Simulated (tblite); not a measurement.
C7H8OSi.
Cartesian coordinates in Å at the GFN2-xTB level; atoms count from 1:
```xyz
17
C7H8OSi angstrom
O     -2.3606   -2.4985   -0.6750
C     -2.4829   -1.3105   -0.5149
C     -1.3935   -0.3708   -0.2327
C     -1.6576    0.9885   -0.0695
C     -0.6186    1.8594    0.1975
C      0.6778    1.3804    0.3002
C      0.9714    0.0271    0.1393
Si     2.7516   -0.6012    0.2583
C     -0.0825   -0.8347   -0.1262
H     -3.4802   -0.8281   -0.5752
H     -2.6722    1.3520   -0.1528
H     -0.8169    2.9137    0.3261
H      1.4818    2.0719    0.5109
H      3.3690   -0.0297    1.4576
H      3.4834   -0.1541   -0.9302
H      2.7307   -2.0603    0.3339
H      0.0921   -1.8931   -0.2571
```

The geometry is computed with GFN2-xTB (gas phase).

Take the most abundant isotopes and a rigid rotor. The values belong to one conformer with, in the numbering `[O:1]=[CH:2][c:3]1[cH:4][cH:5][cH:6][c:7]([SiH3:8])[cH:9]1`, O1–C2–C3–C4 180°.

Question: Give the principal moments of inertia and the rotational constants in cm⁻¹.

Answer: Ia = 223.35, Ib = 534.61, Ic = 752.17 u·Å²; 505379 MHz·u·Å²/I gives 2263, 945.3 and 671.9 MHz, that is A = 0.07548, B = 0.03153, C = 0.02241 cm⁻¹.

Question: Classify the top.

Answer: An asymmetric top: κ = (2 × 945.3 − 2263 − 671.9)/(2263 − 671.9) = -0.66.

Question: Is it planar, by Δ = Ic − Ia − Ib?

Answer: Not planar: Δ = Ic − Ia − Ib = -5.79 u·Å². For a rigid frame Δ = −2 Σ m c², so Σ m c² = 2.89 u·Å² lies off the ab plane, practically all of it from hydrogen. The atom farthest from that plane is 1.33 Å away.

Question: Where do the levels up to J = 3 lie, in K?

Answer: Above 0(0,0), as E/k:
J = 1: 1(0,1) 0.078, 1(1,1) 0.141, 1(1,0) 0.154
J = 2: 2(0,2) 0.231, 2(1,2) 0.283, 2(1,1) 0.322, 2(2,1) 0.512, 2(2,0) 0.514
J = 3: 3(0,3) 0.457, 3(1,3) 0.495, 3(1,2) 0.574, 3(2,2) 0.745, 3(2,1) 0.754, 3(3,1) 1.095, 3(3,0) 1.095

Its GFN2-xTB frequencies are all real (lowest 18 cm⁻¹). No vibrational averaging or centrifugal distortion is included, and the geometry carries the error of its method.

Wall times with 17 atoms in the input: GFN2-xTB geometry optimisation, 0.16 s; GFN2-xTB harmonic vibrations run, 0.63 s. They ran on one thread of Intel Xeon Platinum 8488C. Each time covers all that its run computed. The hosts were shared, so the times are rough.
